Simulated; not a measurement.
Cm4+, 92 electrons, occupied as [Rn] 5f5.5 7p0.5 (fractional occupations, a model configuration). Calculated with a radial shooting solver on a logarithmic mesh with Libxc functionals: Dirac Kohn-Sham, LDA (Slater exchange, VWN5 correlation), spin-unpolarised, spherical densities, finite nucleus; open shells fill j = l - 1/2 first; Fermi nuclear charge, rms radius 5.8153 fm.

Spin-orbit splittings of the eigenvalues, e(l+1/2) - e(l-1/2), with zeta = 2 splitting/(2l+1) and mean radii in bohr:

shell  occ.  splitting (eV)  zeta (eV)  <r> j=l-1/2  <r> j=l+1/2
2p        6            4734       3156      0.04256      0.05334
3p        6            1103      735.2       0.1293       0.1486
3d       10           218.4      87.36       0.1278       0.1334
4p        6           294.0      196.0       0.2962       0.3340
4d       10           53.29      21.32       0.3288       0.3399
4f       14           14.40      4.113       0.3250       0.3303
5p        6           73.88      49.25       0.6341       0.7136
5d       10           11.10      4.440       0.7863       0.8134
5f      5.5           1.574     0.4497        1.122        1.146
6p        6           13.52      9.011        1.443        1.646
7p      0.5           2.964      1.976        3.172        3.506

Time and hardware: the calculation behind this took 0.2 s of wall time on one thread (processor not recorded).
